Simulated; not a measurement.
Trial structure: PbH2, start shape: bent 120.

```xyz
3

Pb     0.0000     0.0000    -0.6238
H      1.6207     0.0000     0.3119
H     -1.6207     0.0000     0.3119
```
Charge 0, spin multiplicity 1.

Task: Does this structure survive relaxation with frozen-core CCSD(T)/def2-TZVP with def2 ECPs, restricted as run, and what comes out?

Result: After 5 energy evaluations the energy has fallen by 9.78 kcal/mol and the intended bonds are there, in a shape that is bent, 90°. The end point (C2v): minimum.

Final distances Pb1–H2 1.841 Å, Pb1–H3 1.841 Å; angles at Pb1 90°.

Frozen orbitals beyond the core potentials: 4. Spin–orbit coupling is left out, which matters for heavy atoms. Bonds are judged by distance (1.2 times the sum of covalent radii, 1.32 for bridging hydrogen, 1.5 where pieces are held stiffly; atoms across a flat four-ring of two O, N, S or halogen bridges, and doubly bridged s-block atoms, are not joined).

The first relaxation and Hessian took about 50 core-seconds (a rough figure).
